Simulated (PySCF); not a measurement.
This PySCF input asks for the NMR shieldings of `CCO[Si@@H](O)C#C[SiH3]`, C₄H₁₀O₂Si₂; the geometry comes from GFN2-xTB.

```python
import basis_set_exchange as bse
import numpy as np
from pyscf import gto, dft
from pyscf.prop import nmr

atoms = """
C    -2.856056    1.068131   -0.106173
C    -1.905158   -0.049951    0.294076
O    -1.425713   -0.690221   -0.851966
Si   -0.106828   -1.630382   -1.001316
O    -0.007238   -1.990670   -2.576481
C     1.369382   -0.680755   -0.381004
C     2.289481   -0.023398    0.052355
Si    3.704306    0.979924    0.689896
H    -2.331285    1.798048   -0.717267
H    -3.685077    0.664455   -0.682029
H    -3.244450    1.560250    0.781120
H    -1.065898    0.355214    0.872998
H    -2.425052   -0.785269    0.921392
H    -0.212829   -2.917506   -0.327030
H    -0.276017   -1.355780   -3.235438
H     4.610007    1.272906   -0.423965
H     4.390807    0.204900    1.727139
H     3.168859    2.226420    1.248542
"""
names = dict.fromkeys(["C", "O", "Si", "H"], "pcSseg-1")
basis = {el: gto.basis.parse(bse.get_basis(n, elements=[el], fmt="nwchem")) for el, n in names.items()}
mol = gto.M(atom=atoms, basis=basis, charge=0, verbose=0)
mf = dft.RKS(mol, xc="PBE0")
mf.grids.level = 2
mf.grids.alignment = dft.numint.BLKSIZE   # the property module wants whole blocks of grid points
mf.conv_tol = 1e-9
mf.kernel()

calc = nmr.RKS(mf)   # GIAO
C = mf.mo_coeff
Co = C[:, mf.mo_occ > 0]
resp = mf.gen_response(singlet=True, hermi=2)
def vind(x):   # induced exchange potential for any number of trial vectors
    d = np.einsum("pi,xij,qj->xpq", C, 2 * x.reshape(-1, C.shape[1], Co.shape[1]), Co, optimize=True)
    return np.einsum("xpq,pi,qj->xij", resp(d - d.transpose(0, 2, 1)), C, Co, optimize=True).ravel()
mo1, _ = nmr.rhf.solve_mo1(calc, with_cphf=vind)
sigma = calc.kernel(mo1)
for i, s in enumerate(sigma):   # ppm
    w = np.linalg.eigvalsh((s + s.T) / 2)
    print("%2d %-2s iso %8.1f  s11 %8.1f  s22 %8.1f  s33 %8.1f" % (i, mol.atom_pure_symbol(i), w.mean(), *w))
```

Question: What are the results?

Answer: 
```
 0 C  iso    166.5  s11    149.1  s22    164.4  s33    185.9
 1 C  iso    127.0  s11     99.9  s22    113.5  s33    167.6
 2 O  iso    276.9  s11    248.0  s22    260.0  s33    322.7
 3 Si iso    405.8  s11    374.1  s22    400.7  s33    442.8
 4 O  iso    290.8  s11    250.5  s22    306.6  s33    315.3
 5 C  iso     65.4  s11    -35.7  s22    -31.9  s33    263.8
 6 C  iso     80.7  s11    -15.0  s22     -8.2  s33    265.3
 7 Si iso    448.9  s11    442.0  s22    443.4  s33    461.4
 8 H  iso     30.3  s11     26.5  s22     29.2  s33     35.2
 9 H  iso     30.2  s11     26.4  s22     28.2  s33     35.9
10 H  iso     30.7  s11     26.9  s22     27.7  s33     37.6
11 H  iso     27.6  s11     22.3  s22     29.5  s33     31.2
12 H  iso     27.7  s11     22.7  s22     27.5  s33     33.1
13 H  iso     27.1  s11     24.0  s22     24.5  s33     32.9
14 H  iso     29.7  s11     22.0  s22     24.9  s33     42.1
15 H  iso     27.5  s11     24.0  s22     25.9  s33     32.6
16 H  iso     27.5  s11     24.0  s22     25.9  s33     32.6
17 H  iso     27.5  s11     23.9  s22     26.4  s33     32.3
```

These numbers come from an equivalent density-fitted implementation of the same equations, which agrees with the script to about 0.01 ppm for H and up to a few tenths of a ppm for heavy atoms, so last digits may differ.

Question: Turn these shieldings into chemical shifts. Shifts are taken against calculated references (same method and geometry level): ¹³C (186.93 ppm), ²⁹Si (349.16 ppm), ¹H (31.72 ppm) vs TMS; ¹⁷O (336.08 ppm) vs H2O.

Answer: Averaging equivalent atoms: C 5: 121.5; C 6: 106.2; C 1: 59.9; C 0: 20.4; O 2: 59.2; O 4: 45.3; Si 3: -56.7; Si 7: -99.7; H 13: 4.59; H 15/16/17: 4.22; H 11: 4.07; H 12: 3.98; H 14: 2.05; H 8/9/10: 1.32 ppm. Experimental scales use liquid or dissolved standards, which lie at an offset from isolated H2O (liquid H2O: subtract about 36 ppm).

Size and cost of the density-fitted run: 200 basis functions, 61 s wall time on 1 thread of an Arm Neoverse N1, shared host; peak memory 0.83 GiB.
